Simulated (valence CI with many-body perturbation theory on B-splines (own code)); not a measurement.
Values are calculated unless marked as measured or tabulated.
**Level structure of Rg CVII**

Level of theory: relativistic CI+MBPT: three valence electrons over a frozen Dirac-Fock core [He], radial functions for each j: 11 s, 11 p, 10 d, 8 f, 5 g, 2 h, with the one-electron correlation potential Σ1 (screened to all orders), the two-electron term Σ2, the three-electron term Σ3, Breit, model QED; selected single and double excitations, second order for the rest, scaled by the run's own slope (own B-spline code, finite nucleus).

The last digits are not significant, and no measured levels were compared; by estimate large intervals hold to a few tenths of a per cent, small ones and those within an open d or f shell to about a per cent. The start configuration was taken from a lighter ion of the sequence.

Levels 46 to 90 of 207, with energies above the lowest level, (2s^2 2p1/2) J=1/2. "Leading %" is the weight of the configuration and term that name the level; weights of strongly mixed levels are sums over their largest components and can fall short. In the jj column 3d3/2^4 stands for four electrons in 3d with j = 3/2.

| No. | Configuration | Term | J | E (Ry) | Leading % | Leading jj | g |
| --- | --- | --- | --- | --- | --- | --- | --- |
| 46 | 2s2p4s | ⁴P° | 1/2 | 2982.7 | 81 | 2s 2p1/2 4s (100 %) | 2.257 |
| 47 | 2s2p4s | ⁴P° | 3/2 | 2985.3 | 56 | 2s 2p1/2 4s (100 %) | 1.458 |
| 48 | 2s2p4p | ⁴D | 1/2 | 2986.0 | 69 | 2s 2p1/2 4p1/2 (100 %) | 0.294 |
| 49 | 2s2p4s | ²P° | 1/2 | 2986.7 | 92 | 2s 2p1/2 4s (100 %) | 0.658 |
| 50 | 2s2p4p | ⁴D | 3/2 | 2988.6 | 38 | 2s 2p1/2 4p1/2 (100 %) | 1.012 |
| 51 | 2s2p4p | ⁴P | 1/2 | 2990.8 | 42 | 2s 2p1/2 4p1/2 (100 %) | 1.731 |
| 52 | 2p²4s | ⁴P | 1/2 | 3024.1 | 44 | 2p1/2^2 4s (98 %) | 1.972 |
| 53 | 2p²4p | ²P° | 1/2 | 3027.1 | 48 | 2p1/2^2 4p1/2 (98 %) | 0.635 |
| 54 | 2s2p3s | ⁴P° | 5/2 | 3044.9 | 100 | 2s 2p3/2 3s (100 %) | 1.510 |
| 55 | 2s2p3s | ²P° | 3/2 | 3049.0 | 72 | 2s 2p3/2 3s (98 %) | 1.334 |
| 56 | 2s2p3p | ²D | 5/2 | 3056.7 | 44 | 2s 2p3/2 3p1/2 (99 %) | 1.244 |
| 57 | 2s2p3p | ⁴P | 3/2 | 3057.4 | 45 | 2s 2p3/2 3p1/2 (100 %) | 1.562 |
| 58 | 2s2p3s | ²P° | 1/2 | 3058.3 | 89 | 2s 2p3/2 3s (100 %) | 0.803 |
| 59 | 2s2p3s | ²P° | 3/2 | 3060.0 | 83 | 2s 2p3/2 3s (99 %) | 1.333 |
| 60 | 2s²4p | ²P° | 3/2 | 3062.9 | 97 | 2s^2 4p3/2 (97 %) | 1.313 |
| 61 | 2s²4d | ²D | 3/2 | 3065.1 | 95 | 2s^2 4d3/2 (95 %) | 0.782 |
| 62 | 2s2p3p | ²P | 1/2 | 3069.0 | 45 | 2s 2p3/2 3p1/2 (98 %) | 1.247 |
| 63 | 2s2p3p | ²D | 3/2 | 3069.2 | 59 | 2s 2p3/2 3p1/2 (95 %) | 0.924 |
| 64 | 2p²3s | ⁴P | 3/2 | 3081.5 | 88 | 2p1/2 2p3/2 3s (99 %) | 1.607 |
| 65 | 2p²3s | ²D | 5/2 | 3082.2 | 66 | 2p1/2 2p3/2 3s (99 %) | 1.244 |
| 66 | 2p²3s | ²P | 1/2 | 3082.2 | 56 | 2p1/2 2p3/2 3s (85 %) | 1.273 |
| 67 | 2p²3s | ²D | 3/2 | 3082.3 | 46 | 2p1/2 2p3/2 3s (71 %) | 0.923 |
| 68 | 2s2p4p | ⁴P | 3/2 | 3084.7 | 35 | 2s 2p1/2 4p3/2 (85 %) | 1.448 |
| 69 | 2s²4d | ²D | 5/2 | 3086.1 | 84 | 2s^2 4d5/2 (84 %) | 1.193 |
| 70 | 2s2p4d | ⁴F° | 3/2 | 3086.3 | 53 | 2s 2p1/2 4d3/2 (95 %) | 0.713 |
| 71 | 2s²4f | ²F° | 5/2 | 3087.2 | 97 | 2s^2 4f5/2 (97 %) | 0.838 |
| 72 | 2s2p4p | ²D | 5/2 | 3087.3 | 37 | 2s 2p1/2 4p3/2 (86 %) | 1.256 |
| 73 | 2s2p4p | ²D | 3/2 | 3087.9 | 38 | 2s 2p1/2 4p3/2 (86 %) | 1.108 |
| 74 | 2p²3p | ⁴P° | 1/2 | 3087.9 | 49 | 2p1/2 2p3/2 3p1/2 (98 %) | 1.675 |
| 75 | 2p²3p | ²F° | 5/2 | 3088.0 | 39 | 2p1/2 2p3/2 3p1/2 (76 %) | 0.970 |
| 76 | 2s2p4p | ²P | 1/2 | 3088.0 | 41 | 2s 2p1/2 4p3/2 (86 %) | 1.366 |
| 77 | 2p²3p | ⁴D° | 3/2 | 3088.1 | 49 | 2p1/2 2p3/2 3p1/2 (94 %) | 1.034 |
| 78 | 2s2p4d | ⁴F° | 5/2 | 3089.3 | 26 | 2s 2p1/2 4d3/2 (75 %) | 0.955 |
| 79 | 2s2p4d | ²D° | 3/2 | 3089.5 | 28 | 2s 2p1/2 4d3/2 (99 %) | 0.993 |
| 80 | 2s2p4d | ⁴D° | 1/2 | 3089.8 | 50 | 2s 2p1/2 4d3/2 (98 %) | 0.518 |
| 81 | 2s²4f | ²F° | 7/2 | 3096.8 | 98 | 2s^2 4f7/2 (98 %) | 1.124 |
| 82 | 2p²3p | ²P° | 3/2 | 3097.8 | 43 | 2p1/2 2p3/2 3p1/2 (98 %) | 1.247 |
| 83 | 2s2p4d | ⁴D° | 5/2 | 3107.5 | 28 | 2s 2p1/2 4d5/2 (100 %) | 1.233 |
| 84 | 2s2p4f | ⁴G | 5/2 | 3108.3 | 42 | 2s 2p1/2 4f5/2 (100 %) | 0.842 |
| 85 | 2s2p4d | ²F° | 7/2 | 3110.1 | 44 | 2s 2p1/2 4d5/2 (100 %) | 1.186 |
| 86 | 2s2p4d | ²F° | 5/2 | 3110.5 | 36 | 2s 2p1/2 4d5/2 (100 %) | 1.128 |
| 87 | 2s2p4d | ²P° | 3/2 | 3110.8 | 40 | 2s 2p1/2 4d5/2 (100 %) | 1.169 |
| 88 | 2s2p4f | ²G | 7/2 | 3111.0 | 42 | 2s 2p1/2 4f5/2 (100 %) | 0.941 |
| 89 | 2s2p4f | ⁴G | 5/2 | 3111.2 | 32 | 2s 2p1/2 4f5/2 (100 %) | 0.873 |
| 90 | 2s2p4f | ⁴F | 3/2 | 3111.3 | 45 | 2s 2p1/2 4f5/2 (100 %) | 0.691 |

The run behind this took 86 s on one thread of Arm Neoverse V2. The host was shared, so the time is rough.
